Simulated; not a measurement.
Reaction (formal exchange of groups at a B–N bond): `BN(B)[SiH2]C` + `[NH2][SnH3]` → `[BH2][SnH2][NH2]` + `BN[SiH2]C`

Gas-phase electronic energies from the program, PBE0-D4/def2-TZVP geometries. CCSD(T)/CBS is the MP2 limit (def2-TZVPP, def2-QZVPP) plus CCSD(T) − MP2 in def2-TZVPP, frozen cores. This one scheme is used for every species. DFT in def2-TZVPP. B3LYP here is the variant with VWN-RPA as its local correlation; programs differ in this. HSE06 is defined as in plane-wave codes. Elements past krypton have def2 core potentials. For Sn outer-core shells are correlated without core-valence functions, which leaves a few kJ/mol of doubt a bond. Each species was taken in one conformer, which may not be the lowest.

`BN(B)[SiH2]C`:

```xyz
14

B    -1.207    1.228    0.368
N    -0.042    0.838   -0.351
B     0.582    1.749   -1.254
Si    0.726   -0.756   -0.201
C    -0.179   -1.865    0.984
H    -1.732    0.466    1.128
H    -1.651    2.325    0.199
H     0.125    2.842   -1.410
H     1.565    1.399   -1.847
H     0.764   -1.365   -1.556
H     2.125   -0.541    0.254
H    -1.207   -2.045    0.663
H     0.336   -2.829    1.032
H    -0.205   -1.445    1.991
```

`[NH2][SnH3]`:

Z-matrix (Å, degrees):
```
Sn
N 1 2.032
H 1 1.717 2 113.4
H 1 1.704 2 105.9 3 -120.4
H 1 1.704 2 105.9 3 120.4
H 2 1.012 1 112.9 3 -61.0
H 2 1.012 1 112.9 3 60.8
```

`[BH2][SnH2][NH2]`:

Cartesian coordinates in Å:
```
B 0.376 1.348 -1.245
Sn -0.297 0.252 0.591
N -0.201 -1.752 0.219
H 0.955 0.779 -2.121
H 0.181 2.520 -1.362
H -1.930 0.523 1.021
H 0.663 0.704 1.951
H 0.723 -2.055 -0.066
H -0.469 -2.320 1.013
```

`BN[SiH2]C`:

Cartesian coordinates in Å:
```
B -0.271 1.954 -0.981
N 0.532 0.880 -0.589
Si 0.032 -0.785 -0.389
C -0.060 -1.267 1.410
H 0.202 3.053 -1.061
H -1.426 1.755 -1.230
H 1.501 1.089 -0.389
H 1.023 -1.657 -1.078
H -1.292 -0.915 -1.044
H -0.355 -2.315 1.511
H 0.908 -1.141 1.901
H -0.792 -0.652 1.938
```

| level | ΔE (kcal/mol) | difference from CCSD(T)/CBS |
| --- | --- | --- |
| PBE-D4 | 23.5 | -0.7 |
| revPBE-D4 | 23.9 | -0.3 |
| BLYP-D4 | 24.6 | 0.4 |
| r2SCAN-D4 | 24.8 | 0.6 |
| B97M-V | 26.5 | 2.3 |
| PBE0-D4 | 24.3 | 0.1 |
| B3LYP-D4 | 25.1 | 0.9 |
| r2SCANh-D4 | 25.0 | 0.8 |
| r2SCAN0-D4 | 25.3 | 1.1 |
| HSE06-D4 | 24.2 | 0.0 |
| BHLYP-D4 | 26.0 | 1.8 |
| CAM-B3LYP-D4 | 26.0 | 1.8 |
| ωB97X-V | 25.0 | 0.8 |
| ωB97M-V | 25.7 | 1.5 |
| B2PLYP | 24.8 | 0.6 |
| PBE-QIDH | 25.1 | 0.9 |
| PBE | 22.8 | -1.4 |
| BLYP | 22.8 | -1.4 |
| r2SCAN | 24.6 | 0.4 |
| B3LYP | 23.9 | -0.3 |
| r2SCANh | 24.8 | 0.6 |
| r2SCAN0 | 25.1 | 0.9 |
| HSE06 | 23.7 | -0.5 |
| BHLYP | 25.2 | 1.0 |
| CAM-B3LYP | 25.4 | 1.2 |
| LC-ωPBE | 24.3 | 0.1 |
| RPA@PBE/def2-TZVPP | 24.5 | 0.3 |
| HF/def2-SVP | 26.6 | 2.4 |
| MP2/def2-SVP | 28.7 | 4.5 |
| CCSD/def2-SVP | 26.9 | 2.7 |
| CCSD(T)/def2-SVP | 27.3 | 3.1 |
| SCS-MP2/def2-TZVPP | 25.4 | 1.2 |
| CCSD/def2-TZVPP | 24.5 | 0.3 |
| CCSD(T)/def2-TZVPP | 24.8 | 0.6 |
| HF/def2-QZVPP | 25.5 | 1.3 |
| MP2/def2-QZVPP | 25.3 | 1.1 |
| SCS-MP2/def2-QZVPP | 25.1 | 0.9 |
| HF/CBS(def2) | 25.5 | 1.3 |
| MP2/CBS(def2) | 25.0 | 0.8 |
| CCSD/CBS(def2) | 23.9 | -0.3 |
| CCSD(T)/CBS | 24.2 | 0 |

Largest T1 diagnostic among the species: 0.013.

From PBE to PBE0 (25 % exact exchange), in def2-TZVPP and without D4, ΔE moves by +0.9 kcal/mol. At CCSD(T), def2-SVP lies +3.1 kcal/mol from the extrapolated value and def2-TZVPP +0.6 kcal/mol. Leaving LDA and LC-ωPBE aside and taking each functional with its dispersion term where it has one, the values spread over 3.0 kcal/mol, from PBE-D4 to B97M-V. LDA lies +3.5 kcal/mol from PBE without D4.

CCSD(T)/CBS has its own doubt, a few kJ/mol and more with outer-core shells, so smaller differences from it don't rank the levels.

Wall-clock times of runs on species here (7 to 14 atoms): BLYP-D4/def2-TZVPP single point (4 runs), 1.6 to 3.6 s each on 2 to 4 threads; LC-wPBE/def2-TZVPP single point (3 runs), 3 to 4.2 s each on 2 to 4 threads; B3LYP-D4/def2-TZVPP single point (4 runs), 2.7 to 7.5 s each on 2 to 4 threads; r2SCANh-D4/def2-TZVPP single point (4 runs), 3.6 to 6.5 s each on 2 to 4 threads; CCSD(T)/def2-QZVPP single point, 17 s on one NVIDIA H100 GPU, with 2 threads; PBE0-D4/def2-TZVP vibrational analysis (4 runs), 56 s to 3.8 min each on 2 to 4 threads. The processor was Arm Neoverse V1 (where recorded). Some hosts and some GPUs were shared, and the program was a development build.
